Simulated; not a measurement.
`BC(=C)O[SiH2]F` + `N[SiH3]` → `F[SiH2]N[SiH3]` + `BC(=C)O`  (ligand exchange at the Si–O bond)

Gas-phase electronic energies from the program, PBE0-D4/def2-TZVP geometries. CCSD(T)/CBS adds triple-zeta CCSD(T) − MP2 to the extrapolated MP2 energy (def2 sets, frozen cores). This one scheme is used for every species. Functionals use def2-TZVPP. B3LYP here is the variant with VWN-RPA as its local correlation; programs differ in this. One conformer a species, not always the lowest.

| level | ΔE (kJ/mol) | difference from CCSD(T)/CBS |
| --- | --- | --- |
| r2SCAN-D4 | 16.1 | -0.3 |
| PBE0-D4 | 12.8 | -3.6 |
| ωB97X-V | 16.7 | 0.3 |
| ωB97M-V | 16.4 | 0.0 |
| B2PLYP | 17.7 | 1.3 |
| PBE | 9.5 | -6.9 |
| r2SCAN | 15.8 | -0.6 |
| PBE0 | 12.1 | -4.3 |
| B3LYP | 16.9 | 0.5 |
| HF/def2-TZVPP | 24.1 | 7.7 |
| CCSD(T)/def2-TZVPP | 16.7 | 0.3 |
| HF/def2-QZVPP | 24.5 | 8.1 |
| MP2/def2-QZVPP | 17.3 | 0.9 |
| SCS-MP2/def2-QZVPP | 18.7 | 2.3 |
| HF/CBS(def2) | 24.5 | 8.1 |
| CCSD/CBS(def2) | 17.6 | 1.2 |
| CCSD(T)/CBS | 16.4 | 0 |

Largest T1 diagnostic among the species: 0.013.

In def2-TZVPP, CCSD(T) changes the Hartree–Fock value by −7.3 kJ/mol (the triples alone add −1.2 kJ/mol) and MP2 changes it by −6.7 kJ/mol.

CCSD(T)/CBS has its own doubt, a few kJ/mol and more with outer-core shells, so smaller differences from it don't rank the levels.

Wall-clock times of runs on species here (7 to 12 atoms): PBE0-D4/def2-TZVPP single point (4 runs), 0.6 to 15 s each on 2 to 4 threads; CCSD(T)/def2-TZVPP single point (4 runs), 2 s to 3.8 min each on 2 to 4 threads, plus one NVIDIA H100 GPU for one of the runs. They ran on various AMD EPYC, Arm Neoverse and Intel Xeon processors. The hosts and some GPUs were shared with other jobs. The program was a development build.
